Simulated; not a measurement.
The table gives one normalised radial function P(r) = r R(r) of Fm in [Hg] 5f12 6p5.5 7s2 6d0.5 (r in bohr). Calculated with a radial shooting solver on a logarithmic mesh with Libxc functionals: scalar-relativistic Kohn-Sham, BP86, spin-polarised, spherical densities, finite nucleus; open shells are filled with parallel spins first (spin-orbit coupling, left out, can overturn this in heavy ions); Fermi nuclear charge, rms radius 5.89 fm (estimated from 0.836 A^(1/3) + 0.57 fm).

| r | P |
|---|---|
| 0.0005003 | 0.0000 |
| 0.0006946 | 0.0000 |
| 0.0009565 | 0.0000 |
| 0.001328 | 0.0000 |
| 0.001843 | 0.0000 |
| 0.002538 | 0.0001 |
| 0.003524 | 0.0002 |
| 0.004853 | 0.0005 |
| 0.006736 | 0.0012 |
| 0.009352 | 0.0027 |
| 0.01288 | 0.0058 |
| 0.01788 | 0.0125 |
| 0.02482 | 0.0253 |
| 0.03418 | 0.0462 |
| 0.04744 | 0.0757 |
| 0.06586 | 0.1020 |
| 0.0907 | 0.0975 |
| 0.1259 | 0.0309 |
| 0.1734 | -0.0816 |
| 0.2407 | -0.1459 |
| 0.3341 | -0.0472 |
| 0.4601 | 0.1490 |
| 0.6388 | 0.2172 |
| 0.8867 | 0.0221 |
| 1.221 | -0.2806 |
| 1.695 | -0.5004 |
| 2.353 | -0.5555 |
| 3.241 | -0.4923 |
| 4.499 | -0.3656 |
| 6.195 | -0.2209 |
| 8.6 | -0.0975 |
| 11.94 | -0.0309 |

Which n and l does it have? It may be an empty orbital.

Answer. n = 6, l = 2: the number of nodes gives n - l - 1 = 3, the rise at small r (about r^(l+1), flatter next to the nucleus through relativity) gives l, and the extent must fit the shell. The curve is that of 6d up; the table hardly tells the two spins apart. 6d up: eigenvalue -1.434 eV, 3 radial nodes at r = 0.138, 0.362, 0.909 bohr, <r> = 3.42 bohr, 90 % of the charge inside 5.71 bohr.

Time and hardware: the run behind this took 0.53 s of wall time on one thread (processor not recorded).
